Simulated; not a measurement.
Ideal-gas functions of CH5FOSi (`CO[SiH2]F`) at 800 K and 1 bar, from a frequency run at PBE0-D4/def2-TZVP.

Molar mass 80.13 g/mol, point group C1 (symmetry number 1), electronic degeneracy 1, moments of inertia 38.84, 132.539, 154.479 u Å². Harmonic wavenumbers (cm⁻¹, unscaled): 82, 97, 206, 338, 700, 755, 782, 876, 952, 961, 1158, 1184, 1224, 1483, 1492, 1502, 2234, 2286, 3024, 3096, 3130.

Use S(trans) = R[1.5 ln M + 2.5 ln T − 1.1517]; rotational temperatures θ = 24.2544 K / I; S(rot) = R[ln(√π/σ · √(T³/θAθBθC)) + 1.5]; for each mode x = 1.438777 ν̃/T, S = R[x/(eˣ − 1) − ln(1 − e⁻ˣ)] and H = RT x/(eˣ − 1); 1 cm⁻¹ = 0.0119627 kJ/mol; R = 8.31446 J/(mol·K).

Task: By hand: the entropy, in J/(mol·K).

Result: Translation 184.0. Rotation: θ = 0.6245, 0.183, 0.157 K, giving 117.3. Vibration, mode by mode: 24.24, 22.84, 16.62, 12.58, 6.93, 6.38, 6.13, 5.34, 4.79, 4.73, 3.57, 3.44, 3.25, 2.25, 2.22, 2.19, 0.76, 0.71, 0.23, 0.21, 0.20, in all 129.6. Electronic 0.0. Sum 430.9 J/(mol·K).

Task: By hand: H − E and G − E in kJ/mol, counted from the electronic energy.

Result: Zero-point energy ½ × 27562 × 0.0119627 = 164.9; thermal vibration 50.8; translation, rotation and pV give 4 RT = 26.6. H − E = 242.3 kJ/mol, and G − E = 242.3 − 800 × 430.9/1000 = -102.4 kJ/mol.

Vibration gives 30 % of the entropy, 47.1 J/(mol·K) of it from the modes under 150 cm⁻¹: soft modes count most, and the harmonic formula is weakest for them. The sum counts one conformer and one mirror image; others add a mixing term.

Wall-clock times of runs on this molecule (9 atoms): PBE0-D4/def2-TZVP relaxation, 33 s; PBE0-D4/def2-TZVP vibrational analysis, 2.1 min. They ran on 2 threads (processor not recorded). The program was a development build.
